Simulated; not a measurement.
All-electron atom: the einsteinium ion Es+ in [Rn] 5f11 7s1 (the NIST ground configuration). All-electron calculation, scalar-relativistic Kohn-Sham, PBE, spin-unpolarised, spherical densities, finite nucleus; Fermi nuclear charge, rms radius 5.85 fm (estimated from 0.836 A^(1/3) + 0.57 fm); hard spherical wall at 7 bohr. Program: a radial shooting solver on a logarithmic mesh with Libxc functionals.

Normalised radial functions P(r) = r R(r), r in bohr:

r	7s
0.000685	0.0229
0.0009284	0.0274
0.001258	0.0324
0.001692	0.0376
0.002293	0.0426
0.003107	0.0467
0.004211	0.0485
0.005707	0.0463
0.007734	0.0376
0.0104	0.0210
0.01409	-0.0050
0.0191	-0.0367
0.02588	-0.0641
0.03508	-0.0695
0.04754	-0.0354
0.06392	0.0327
0.08663	0.0943
0.1174	0.0744
0.1591	-0.0437
0.2157	-0.1367
0.2923	-0.0471
0.3961	0.1504
0.5325	0.1633
0.7217	-0.0926
0.9782	-0.3013
1.326	-0.1669
1.797	0.2220
2.435	0.5583
3.274	0.6313
4.437	0.4439
6.013	0.1491

7s: eigenvalue -9.036 eV, 6 radial nodes at r = 0.0134, 0.0561, 0.144, 0.314, 0.658, 1.53 bohr, <r> = 3.35 bohr, 90 % of the charge inside 4.74 bohr.

Timing: the run behind this took 0.18 s of wall time on one thread (processor not recorded).
